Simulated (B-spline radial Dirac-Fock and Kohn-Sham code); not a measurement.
# Compton profile of No⁷²⁺

System: No⁷²⁺, 1s2 2s2 2p6 3s2 3p6 3d10 4s2.

Input file task.json (cfg lists n, l and occupation; rrms is the nuclear radius in fm):

```json
{"items": [{
  "Z": 102,
  "q": 72,
  "cfg": [[1, 0, 2], [2, 0, 2], [2, 1, 6], [3, 0, 2], [3, 1, 6], [3, 2, 10], [4, 0, 2]],
  "A": 259,
  "rrms": 5.8989,
  "do": ["scatter"],
  "s": [0.0, 0.05, 0.1, 0.15, 0.2, 0.25, 0.3, 0.35, 0.4, 0.45, 0.5, 0.6, 0.7, 0.8, 0.9, 1.0, 1.1, 1.2, 1.4, 1.6, 1.8, 2.0, 2.5, 3.0, 3.5, 4.0, 5.0, 6.0],
  "pz": [0, 0.1, 0.15, 0.21, 0.31, 0.45, 0.65, 0.95, 1.4, 2.0, 2.9, 4.2, 6.2, 9.0, 13.0, 19.0, 28.0, 40.0, 58.0, 85.0, 120.0],
  "hv_scatter": [5000, 8047.8, 10000, 17479.3, 20000, 50000, 100000, 500000]
}]}
```

Command: `python xray_run.py task.json out`

These are calculated numbers from a B-spline atomic structure program; the model is the impulse approximation on Dirac-Fock densities. pz is in atomic units of momentum; subshell profiles are per electron, for a selection of subshells; open shells are spread over both j values by their weights.

```tsv
pz	J total	J 2p1/2	J 2p3/2	J 3p3/2	J 4s1/2
0	0.7853	0.0107	0.0135	0.0320	0.0808
0.65	0.7822	0.0107	0.0135	0.0320	0.0795
0.95	0.7786	0.0107	0.0135	0.0320	0.0780
1.4	0.7710	0.0107	0.0135	0.0320	0.0748
2	0.7571	0.0107	0.0135	0.0319	0.0691
2.9	0.7301	0.0107	0.0134	0.0319	0.0583
4.2	0.6845	0.0107	0.0134	0.0315	0.0412
6.2	0.6181	0.0107	0.0134	0.0302	0.0210
9	0.5469	0.0106	0.0133	0.0261	0.0117
13	0.4479	0.0105	0.0129	0.0170	0.0105
19	0.2900	0.00989	0.0117	0.00586	0.00328
28	0.1485	0.00827	0.00872	0.00162	0.00130
40	0.06764	0.00559	0.00479	0.00142	0.000641
58	0.02582	0.00260	0.00160	0.000620	7.40e-05
85	0.009457	0.000794	0.000311	0.000121	3.96e-05
120	0.003770	0.000211	5.04e-05	1.87e-05	2.61e-05
```

J(0) = 0.7853. The 4s1/2 subshell gives the largest part, 21 %.

Mean momentum ⟨p⟩ by subshell (a.u.): 1s1/2 138, 2s1/2 49.1, 2p1/2 63.0, 2p3/2 46.9, 3s1/2 24.4, 3p1/2 28.8, 3p3/2 24.2, 3d3/2 28.8, 3d5/2 27.5, 4s1/2 15.2.
